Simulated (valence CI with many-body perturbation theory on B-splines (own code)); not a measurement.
**Energy levels of Ra4+**

Level of theory: relativistic CI+MBPT: six valence electrons over a frozen Dirac-Fock core [Xe] 4f14 5d10, a basis of 9 s, 9 p, 8 d, 6 f, 3 g, 1 h functions for each j, with the one-electron correlation potential Σ1, the two-electron term Σ2, the three-electron term Σ3, Breit, model QED; selected CI, second order for the rest, scaled by the run's own slope (own B-spline code, finite nucleus).

With an open or low-lying f shell, different configurations can be misplaced against each other by up to about 5,000 cm⁻¹. No measured levels were compared; by estimate levels hold to about 250 cm⁻¹ or 0.2 % of their energy and the worst to 1 %, as in measured heavy ions of charge 2 to 7; those with d or f electrons hold less well. Among the levels kept, up to 730 cm⁻¹ of a level comes from second order outside the variational space, and about a tenth of that is noise between levels of different J, which matters for small intervals.

Levels 1 to 37 of 37, with energies above the lowest level, (6s^2 6p1/2^2 6p3/2^2) J=2. "Leading %" is the weight of the configuration and term that name the level; weights of strongly mixed levels are sums over their largest components and can fall short. In the jj column 3d3/2^4 stands for four electrons in 3d with j = 3/2. Lifetimes count E1, E2, E3, M1 and M2 decay at the calculated energies, and are blank where another channel may lead or the interval is too uncertain; long ones can be off by a factor of two.

```
No.  Configuration  Term  J  E (cm⁻¹)  Leading %      g  Lifetime   Second component                       Leading jj
  1         6s²6p⁴    ³P  2       0.0         72  1.371               25 % 6s²6p⁴ ¹D      6s^2 6p1/2^2 6p3/2^2 (96 %)
  2         6s²6p⁴    ¹S  0     13348         52           1.91 s     44 % 6s²6p⁴ ³P      6s^2 6p1/2^2 6p3/2^2 (94 %)
  3         6s²6p⁴    ³P  1     49402         96  1.501    412 μs                           6s^2 6p1/2 6p3/2^3 (96 %)
  4         6s²6p⁴    ¹D  2     56245         70  1.130    656 μs     25 % 6s²6p⁴ ³P        6s^2 6p1/2 6p3/2^3 (94 %)
  5         6s²6p⁴    ³P  0    113190         51           121 μs     44 % 6s²6p⁴ ¹S              6s^2 6p3/2^4 (93 %)
  6       6s²6p³6d   ³F°  2    148320         27  1.093   5.00 ns  22 % 6s²6p³6d ⁵D°  6s^2 6p1/2^2 6p3/2 6d3/2 (91 %)
  7       6s²6p³6d   ⁵D°  1    150610         35  1.226   1.58 ns  23 % 6s²6p³6d ³P°  6s^2 6p1/2^2 6p3/2 6d3/2 (84 %)
  8       6s²6p³6d   ⁵D°  3    151250         30  1.229   3.51 ns  22 % 6s²6p³6d ³F°  6s^2 6p1/2^2 6p3/2 6d3/2 (74 %)
  9       6s²6p³6d   ³P°  0    152070         44           145 ns  42 % 6s²6p³6d ⁵D°  6s^2 6p1/2^2 6p3/2 6d3/2 (90 %)
 10       5f6s²6p³    ³G  3    152950         33  0.982   8.98 μs   16 % 5f6s²6p³ ⁵F  5f5/2 6s^2 6p1/2^2 6p3/2 (92 %)
 11          6s6p⁵   ³P°  2    154200         22  1.323    765 ps  18 % 6s²6p³6d ³P°  6s^2 6p1/2^2 6p3/2 6d5/2 (70 %)
 12       6s²6p³6d   ⁵D°  4    155690         39  1.309            38 % 6s²6p³6d ³F°  6s^2 6p1/2^2 6p3/2 6d5/2 (92 %)
 13       5f6s²6p³    ⁵F  4    155760         34  1.184   8.56 μs   21 % 5f6s²6p³ ³G  5f5/2 6s^2 6p1/2^2 6p3/2 (53 %)
 14       5f6s²6p³    ⁵F  2    158000         40  0.967   1.35 μs   23 % 5f6s²6p³ ³F  5f5/2 6s^2 6p1/2^2 6p3/2 (88 %)
 15       5f6s²6p³    ⁵F  1    159500         46  0.343   1.23 μs   39 % 5f6s²6p³ ³D  5f5/2 6s^2 6p1/2^2 6p3/2 (88 %)
 16       5f6s²6p³    ⁵F  5    159850         41  1.251   8.49 μs   37 % 5f6s²6p³ ³G  5f7/2 6s^2 6p1/2^2 6p3/2 (91 %)
 17       5f6s²6p³    ³D  3    160940         32  1.192   2.19 μs   23 % 5f6s²6p³ ⁵F  5f7/2 6s^2 6p1/2^2 6p3/2 (89 %)
 18       6s²6p³6d   ³P°  1    167910         20  1.143   1.07 ns  16 % 6s²6p³6d ³D°  6s^2 6p1/2^2 6p3/2 6d5/2 (59 %)
 19       5f6s²6p³    ³F  4    169090         33  1.060   2.17 μs   25 % 5f6s²6p³ ¹G  5f7/2 6s^2 6p1/2^2 6p3/2 (53 %)
 20       6s²6p³6d   ³D°  3    169830         26  1.115   94.8 ps  20 % 6s²6p³6d ¹F°  6s^2 6p1/2^2 6p3/2 6d5/2 (67 %)
 21       5f6s²6p³    ³F  2    172450         43  0.945    571 ns   20 % 5f6s²6p³ ¹D  5f7/2 6s^2 6p1/2^2 6p3/2 (86 %)
 22       6s²6p³7s   ³P°  2    172620         22  1.527   37.4 ns     21 % 6s6p⁵ ³P°     6s^2 6p1/2^2 6p3/2 7s (52 %)
 23          6s6p⁵   ³P°  2    176170         31  1.502    136 ps  16 % 6s²6p³7s ³P°     6s^2 6p1/2^2 6p3/2 7s (40 %)
 24       6s²6p³7s   ³S°  1    180910         24  1.265   77.5 ps  18 % 6s²6p³7s ¹P°     6s^2 6p1/2^2 6p3/2 7s (68 %)
 25       6s²6p³6d   ³D°  1    184450         32  1.053    220 ps     22 % 6s6p⁵ ³P°        6s 6p1/2^2 6p3/2^3 (34 %)
 26       6s²6p³6d   ¹S°  0    194390         37          2.73 ns  36 % 6s²6p³6d ⁵D°  6s^2 6p1/2 6p3/2^2 6d3/2 (83 %)
 27       6s²6p³6d   ³F°  2    194850         43  1.016   1.25 ns  27 % 6s²6p³6d ³D°  6s^2 6p1/2 6p3/2^2 6d3/2 (90 %)
 28       6s²6p³6d   ³D°  1    196070         50  0.887    504 ps  19 % 6s²6p³6d ⁵D°  6s^2 6p1/2 6p3/2^2 6d3/2 (74 %)
 29       5f6s²6p³    ³G  3    197480         45  0.987   1.21 μs   30 % 5f6s²6p³ ⁵F  5f5/2 6s^2 6p1/2 6p3/2^2 (87 %)
 30       6s²6p³6d   ³F°  3    197520         50  1.189    957 ps  32 % 6s²6p³6d ⁵D°  6s^2 6p1/2 6p3/2^2 6d3/2 (57 %)
 31       5f6s²6p³    ³F  2    197980         56  0.812    645 ns   28 % 5f6s²6p³ ⁵F  5f5/2 6s^2 6p1/2 6p3/2^2 (89 %)
 32       5f6s²6p³    ⁵F  4    199330         44  1.215   1.62 μs   30 % 5f6s²6p³ ³G  5f7/2 6s^2 6p1/2 6p3/2^2 (76 %)
 33       6s²6p³6d   ³D°  3    200250         72  1.241   24.9 ns  16 % 6s²6p³6d ³G°  6s^2 6p1/2 6p3/2^2 6d5/2 (66 %)
 34       6s²6p³6d   ⁵D°  4    200430         43  1.253   9.64 μs  38 % 6s²6p³6d ³G°  6s^2 6p1/2 6p3/2^2 6d5/2 (88 %)
 35       5f6s²6p³    ¹P  1    201300         40  0.572    362 ns   36 % 5f6s²6p³ ⁵F  5f5/2 6s^2 6p1/2 6p3/2^2 (84 %)
 36       5f6s²6p³    ³F  4    202330         59  1.111   1.84 μs   24 % 5f6s²6p³ ³H  5f5/2 6s^2 6p1/2 6p3/2^2 (61 %)
 37       5f6s²6p³    ⁵F  5    202330         42  1.196   4.27 μs   31 % 5f6s²6p³ ³H  5f7/2 6s^2 6p1/2 6p3/2^2 (91 %)
```

The ionisation energy to 6s²6p³ ²P°3/2 of the next ion comes out as 53.75 eV (NIST: 52.9 ± 1.9 eV (theoretical)). All 37 levels together are meant to be complete up to 202730 cm⁻¹.

Cost: the calculation behind this took 42 min of wall time on one thread of Intel Xeon at 2.3 GHz. The host was shared with other jobs, which can slow a run.
